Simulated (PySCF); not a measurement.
Bond stretch in SMILES [NH3+][B-](F)(F)F (H3BF3N). The B2–N5 bond (B2 also carries F, F, F; N5 carries H, H, H) is varied alone, starting from the PBE0/def2-TZVP optimised geometry.

- UHF/cc-pVDZ, density fitting (PySCF)
- RHF/cc-pVDZ, density fitting (PySCF)
- UKS-PBE0 = unrestricted PBE0/cc-pVDZ in PySCF
- RKS-PBE0 = PySCF with restricted PBE0/cc-pVDZ
- UKS-wB97X-V = unrestricted wB97X-V/cc-pVDZ in PySCF
- RKS-wB97X-V = PySCF with restricted wB97X-V/cc-pVDZ

Scanned distances (Å): 1.25, 1.33, 1.42, 1.49, 1.56, 1.63, 1.67, 1.72, 1.77, 1.83, 1.96, 2.08, 2.26, 2.53, 2.73, 3.04, 3.38, 3.69, 4.06, 4.55, 5.01, 5.84.

**Question.** Where does the unrestricted solution first break spin symmetry (<S²> of 0.01 or more)?

**Answer.** UHF: at none of the points with a result; UKS-PBE0: at none of the points with a result; UKS-wB97X-V: at none of the points with a result.

| R / Å | <S²> UHF | E(RHF) − E(UHF) / eV | <S²> UKS-PBE0 | E(RKS-PBE0) − E(UKS-PBE0) / eV | <S²> UKS-wB97X-V | E(RKS-wB97X-V) − E(UKS-wB97X-V) / eV |
|---|---|---|---|---|---|---|
| 1.25 | 0.00 | 0.000 | 0.00 | 0.000 | 0.00 | 0.000 |
| 1.33 | 0.00 | 0.000 | 0.00 | 0.000 | 0.00 | 0.000 |
| 1.42 | 0.00 | 0.000 | 0.00 | 0.000 | 0.00 | 0.000 |
| 1.49 | 0.00 | 0.000 | 0.00 | 0.000 | 0.00 | 0.000 |
| 1.56 | 0.00 | 0.000 | 0.00 | 0.000 | 0.00 | 0.000 |
| 1.63 | 0.00 | 0.000 | 0.00 | 0.000 | 0.00 | 0.000 |
| 1.67 | 0.00 | 0.000 | 0.00 | 0.000 | 0.00 | 0.000 |
| 1.72 | 0.00 | 0.000 | 0.00 | 0.000 | 0.00 | 0.000 |
| 1.77 | 0.00 | 0.000 | 0.00 | 0.000 | 0.00 | 0.000 |
| 1.83 | 0.00 | 0.000 | 0.00 | 0.000 | 0.00 | 0.000 |
| 1.96 | 0.00 | 0.000 | 0.00 | 0.000 | 0.00 | 0.000 |
| 2.08 | 0.00 | 0.000 | 0.00 | 0.000 | 0.00 | 0.000 |
| 2.26 | 0.00 | 0.000 | 0.00 | 0.000 | 0.00 | 0.000 |
| 2.53 | 0.00 | 0.000 | 0.00 | 0.000 | 0.00 | 0.000 |
| 2.73 | 0.00 | 0.000 | 0.00 | 0.000 | 0.00 | 0.000 |
| 3.04 | 0.00 | 0.000 | 0.00 | 0.000 | 0.00 | 0.000 |
| 3.38 | 0.00 | 0.000 | 0.00 | 0.000 | 0.00 | 0.000 |
| 3.69 | 0.00 | 0.000 | 0.00 | 0.000 | 0.00 | 0.000 |
| 4.06 | 0.00 | 0.000 | 0.00 | 0.000 | 0.00 | 0.000 |
| 4.55 | 0.00 | 0.000 | 0.00 | 0.000 | 0.00 | 0.000 |
| 5.01 | 0.00 | 0.000 | 0.00 | 0.000 | 0.00 | 0.000 |
| 5.84 | 0.00 | 0.000 | 0.00 | 0.000 | 0.00 | 0.000 |
